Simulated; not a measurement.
Computed with an electronic-structure code on PBE0-D4/def2-TZVP structures; ΔE is electronic, products minus reactants. CCSD(T)/CBS is the MP2 limit (def2-TZVPP, def2-QZVPP) plus CCSD(T) − MP2 in def2-TZVPP, frozen cores. This one scheme is used for every species. DFT in def2-TZVPP. For Ga outer-core shells are correlated without core-valence functions, which leaves a few kJ/mol of doubt a bond. Scalar relativity is left out up to krypton. One conformer a species, not always the lowest. Close contacts that the SMILES don't draw, and that count in the energies: Ga···O 2.24 Å in `O[SiH2][CH2][GaH2]`.

Reaction (silylene formation by 1,1-elimination): `O[SiH2][CH2][GaH2]` → `[CH3][GaH2]` + `O[SiH]`

`O[SiH2][CH2][GaH2]`:

```xyz
11

O     0.474    0.608   -1.191
Si    0.822    0.841    0.455
C    -0.209   -0.529    1.097
Ga   -1.012   -1.000   -0.700
H     0.660    1.246   -1.881
H     2.294    0.739    0.636
H     0.392    2.217    0.824
H     0.367   -1.352    1.521
H    -0.966   -0.204    1.813
H    -2.377   -0.327   -1.095
H    -0.445   -2.239   -1.480
```

`[CH3][GaH2]`:

Cartesian coordinates in Å:
```
C -0.187 -0.666 -0.583
Ga 0.188 0.787 0.687
H 0.706 -1.294 -0.676
H -1.009 -1.304 -0.256
H -0.407 -0.276 -1.579
H 1.016 2.044 0.227
H -0.307 0.709 2.179
```

`O[SiH]`:

```xyz
4

O     0.678   -0.380   -0.014
Si   -0.775    0.355   -0.325
H     1.087   -0.784   -0.784
H    -0.990    0.808    1.122
```

| species | r2SCANh-D4 energy (Eh) |
| --- | --- |
| `O[SiH2][CH2][GaH2]` | -2331.87612 |
| `[CH3][GaH2]` | -1965.91077 |
| `O[SiH]` | -365.87233 |

**Question.** Work out ΔE.

**Answer.** ΔE = (-1965.91077) + (-365.87233) − (-2331.87612) = 0.09302 Eh = +58.4 kcal/mol. CCSD(T)/CBS gives +54.2 kcal/mol.

Largest T1 diagnostic among the species: 0.016.

From BLYP to BHLYP (50 % exact exchange), in def2-TZVPP and without D4, ΔE moves by +10.7 kcal/mol. In def2-TZVPP, CCSD(T) changes the Hartree–Fock value by +4.2 kcal/mol (the triples alone add +0.9 kcal/mol) and MP2 changes it by +8.4 kcal/mol.

Wall times of runs on species here (4 to 11 atoms): PBE0-D4/def2-TZVPP single point (3 runs), 0.3 to 5.5 s each on 2 to 4 threads; CCSD(T)/def2-TZVPP single point (3 runs), 1 to 17 s each on 2 to 4 threads, plus one NVIDIA H100 GPU for one of the runs; CCSD(T)/def2-QZVPP single point, 8.5 s on 4 threads; PBE0-D4/def2-TZVP vibrational analysis (3 runs), 6 to 63 s each on 2 to 4 threads, plus one NVIDIA H100 GPU for one of the runs. They ran on AMD EPYC 7R13 or Arm Neoverse V2 (where recorded). Some hosts and some GPUs were shared with other jobs. The program was a development build.
